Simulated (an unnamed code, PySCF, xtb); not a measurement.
Energy difference R1 + R2 → P1, each structure at its B3LYP-D3(BJ)/def2-TZVP stationary point, reached from a drawn start (curvature not checked).
R1, H2O (SMILES O) (charge 0, multiplicity 1, Z-matrix in Å and degrees):
```
O
H 1 0.9627
H 1 0.9627 2 105.24
```
P1, B2H6O2 (SMILES BO.BO) (charge 0, multiplicity 1):
```xyz
10

B      0.35409     0.45579    -1.38235
H     -0.28936    -0.55388    -1.39602
H     -0.09460     1.49230    -0.99342
O      1.60975     0.36090    -1.86051
H      2.10417     1.18770    -1.84476
B     -0.52228    -0.51051     1.84879
H     -0.64013    -0.52611     3.03490
H      0.50106    -0.17986     1.31632
O     -1.59025    -0.87908     1.11483
H     -1.43235    -0.84724     0.16223
```
R2: B2H4O (SMILES BOB), charge 0, multiplicity 1.

P less R. No zero-point or thermal terms. One arrangement of each flexible species, with no search for the lowest. No counterpoise correction.

Programs: unnamed code (Gaussian orbitals); PySCF for M06-2X; xtb for the GFN methods. No computed number here is a measurement.

One of these levels gives -6.45 kcal/mol for the reaction energy. Name it.
(A) HF/aug-cc-pVQZ
(B) GFN1-xTB
(C) CAM-B3LYP/def2-TZVPPD
(D) M06-2X/def2-TZVPPD

A, HF/aug-cc-pVQZ. The others give -2.29 (GFN1-xTB), -9.02 (M06-2X/def2-TZVPPD), -7.79 (CAM-B3LYP/def2-TZVPPD)

The unnamed code is a quantum-chemistry and plane-wave program.
